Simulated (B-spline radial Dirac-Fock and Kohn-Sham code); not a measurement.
**Radiative decay of the 3d5/2 hole in Mt⁷⁺**

System: the Mt⁷⁺ ion, configuration [Rn] 5f14 6d2 (predicted ground configuration).

Input file task.json (cfg lists n, l and occupation; rrms is the nuclear radius in fm):

```json
{"items": [{
  "Z": 109,
  "q": 7,
  "cfg": [[1, 0, 2], [2, 0, 2], [2, 1, 6], [3, 0, 2], [3, 1, 6], [3, 2, 10], [4, 0, 2], [4, 1, 6], [4, 2, 10], [4, 3, 14], [5, 0, 2], [5, 1, 6], [5, 2, 10], [5, 3, 14], [6, 0, 2], [6, 1, 6], [6, 2, 2]],
  "A": 277,
  "rrms": 6.0196,
  "do": ["binding", "quiet", "decay"],
  "holes": ["K", "L1", "L2", "L3", "M1", "M2", "M3", "M4", "M5", "N1", "N2", "N3", "N4", "N5", "N6", "N7"]
}]}
```

Run with: `python xray_run.py task.json out`

Method: independent-particle rates on relativistic LDA orbitals of the hole state (multipoles up to L = 3, Coulomb Auger matrix elements, transition energies from Dirac-Fock). Computed with an atomic code on a B-spline grid.

```tsv
line	multipole	energy (eV)	rate (s⁻¹)	share (%)
Mζ1 (M5-N3)	E1	3865.7	1.80e+13	2.37
Mα2 (M5-N6)	E1	4824.1	3.09e+13	4.07
Mα1 (M5-N7)	E1	4853.8	6.07e+14	79.8
M5-O3	E1	5313.0	4.72e+12	0.621
M5-O6	E1	5676.7	4.75e+12	0.625
M5-O7	E1	5681.6	9.37e+13	12.3
M5-P3	E1	5690.8	9.61e+11	0.126
```

The listed lines hold 100.0 % of the radiative rate. The radiative width is 0.500 eV in the length form and 0.502 eV in the velocity form; the two differ because the transition energies are not eigenvalue differences of the potential that gave the orbitals.
